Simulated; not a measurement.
Results of a calculation; reference values are marked as such.
Lr4+, configuration [Rn] 5f13. Level of theory: non-relativistic Kohn-Sham, LDA (Slater exchange, Perdew-Wang correlation), spin-unpolarised, spherical densities, point nucleus; relativity is left out, which matters for an element this heavy (a radial shooting solver on a logarithmic mesh with Libxc functionals).

Radial electron density D(r) = 4 pi r^2 rho(r):

```
   r/bohr * D(r) (the largest magnitude, 196, reaches the edge; | marks zero)
0.0008721 | *
 0.001007 | *
 0.001172 |  *
 0.001354 |   *
 0.001564 |    *
 0.001806 |     *
 0.002103 |       *
 0.002428 |         *
 0.002804 |           *
 0.003265 |              *
  0.00377 |                 *
 0.004354 |                     *
 0.005029 |                        *
 0.005854 |                            *
 0.006761 |                               *
 0.007808 |                                  *
 0.009017 |                                    *
   0.0105 |                                     *
  0.01212 |                                     *
    0.014 |                                    *
  0.01617 |                                   *
  0.01882 |                                  *
  0.02174 |                                   *
  0.02511 |                                      *
  0.02923 |                                           *
  0.03376 |                                                *
  0.03898 |                                                    *
  0.04502 |                                                      *
  0.05241 |                                                     *
  0.06053 |                                                 *
   0.0699 |                                               *
  0.08073 |                                                *
  0.09398 |                                                   *
   0.1085 |                                                      *
   0.1254 |                                                    *
   0.1459 |                                              *
   0.1685 |                                        *
   0.1946 |                                      *
   0.2248 |                                        *
   0.2617 |                                         *
   0.3022 |                                     *
    0.349 |                           *
   0.4031 |                  *
   0.4692 |              *
   0.5419 |               *
   0.6259 |                *
   0.7228 |              *
   0.8415 |          *
   0.9718 |       *
    1.122 |    *
    1.307 |   *
    1.509 |  *
    1.743 | *
    2.012 |*
    2.343 *
    2.706 *
    3.125 *
    3.609 *
    4.201 *
    4.852 *
```

D(r) has 5 maxima, at r = 0.0111, 0.0454, 0.112, 0.253, 0.606 bohr, and minima at 0.0185, 0.0733, 0.192, 0.481 bohr, inside which lie 1.90, 11.40, 31.51, 62.02 electrons.

Timing: the run behind this took 0.18 s (wall time) on one thread (processor not recorded).
